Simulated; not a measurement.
Trial structure: O3Ti2, start arrangement: zigzag chain, atoms in the order Ti-O-Ti-O-O.

```xyz
5

Ti    -0.3997     0.0000    -3.4773
O      0.5995     0.0000    -1.7387
Ti    -0.3997     0.0000     0.0000
O      0.5995     0.0000     1.7387
O     -0.3997     0.0000     3.4773
```
Charge 0, spin multiplicity 1.

**Question.** What does the optimisation end at, by B3LYP (VWN5)-D3(BJ)/def2-TZVP, restricted?

**Answer.** After 23 energy evaluations the energy has fallen by 685.9 kJ/mol and the atoms rearrange to a network that is three-dimensional, 6 bonds (3 O with 2 neighbours, 1 Ti with 2 neighbours, 1 Ti with 4 neighbours). Against the start: Newly counted as bonds: Ti3–O5 (3.48 → 1.84 Å), O4–O5 (2.01 → 1.47 Å). The end point (C1): minimum.

Final geometry:
```xyz
5

Ti    -0.6787     0.4860    -1.8808
O      0.6527    -0.6007    -1.6661
Ti     0.2064    -0.5016     0.2255
O      0.5984     0.5611     1.6486
O     -0.7788     0.0553     1.6727
```

Another start of this set ends 596.1 kJ/mol lower at this level (three-dimensional, 7 bonds (3 O with 2 neighbours, 2 Ti with 4 neighbours); D3h). The run left the plane of its flat start without a push: numerical noise or an electronic solution of lower symmetry broke it. The multiplicity was held at 1; other spin states were not compared, and one may lie lower. Bonds are judged by distance (1.2 times the sum of covalent radii, 1.32 for bridging hydrogen, 1.5 where pieces are held stiffly; atoms across a flat four-ring of two O, N, S or halogen bridges, and doubly bridged s-block atoms, are not joined).
